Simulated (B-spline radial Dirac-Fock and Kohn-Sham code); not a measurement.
Model: relaxed Dirac-Fock hole states (ΔSCF) with Breit and QED corrections and a finite nucleus. Program: a B-spline atomic structure program. No correlation.

Question: An atom or ion in its tabulated ground configuration has these computed binding energies (the last is its least bound level). Which is it?

```csv
level,binding energy (eV)
1s,51926.6
2s,10021.8
2p1/2,9581.4
2p3/2,8889.1
3s,3402.6
3p3/2,3062.6
3d,2739.2
```

Answer: Gd³⁷⁺: Z = 64 with 27 electrons, [Ar] 3d9. The hydrogen-like estimate √(E/Ry) = 61.8 for the K level lies 2.2 below Z (screening lowers it, relativity raises it); the outermost level, at 2739.2 eV, points to the charge.

Question: Identify the element and charge state from the binding energies below (tabulated ground configuration; the least bound level is included).

```csv
level,binding energy (eV)
K,119120.2
L3,18063.9
M5,4115.6
N2,1775.7
N4,1255.8
N6,851.9
"O4,5",499.3
```

Answer: Np²⁰⁺: Z = 93 with 73 electrons, [Xe] 4f14 5d5. The hydrogen-like estimate √(E/Ry) = 93.6 for the K level lies 0.6 above Z (screening lowers it, relativity raises it); the outermost level, at 499.3 eV, points to the charge.

Question: An atom or ion in its tabulated ground configuration has these computed binding energies (the last is its least bound level). Which is it?

```
level  binding energy (eV)
    K             104730.3
   L1              20040.0
   L3              16246.5
   M5               3887.0
   N2               1811.0
   N4               1384.6
   N7               1022.6
```

Answer: Ra²⁸⁺: Z = 88 with 60 electrons, [Kr] 4d10 4f14. The hydrogen-like estimate √(E/Ry) = 87.7 for the K level lies 0.3 below Z (screening lowers it, relativity raises it); the outermost level, at 1022.6 eV, points to the charge.

Question: An atom or ion in its tabulated ground configuration has these computed binding energies (the last is its least bound level). Which is it?

```
level  binding energy (eV)
   L2                862.3
   L3                855.1
   M1                335.7
```

Answer: V¹²⁺: Z = 23 with 11 electrons, [Ne] 3s1.
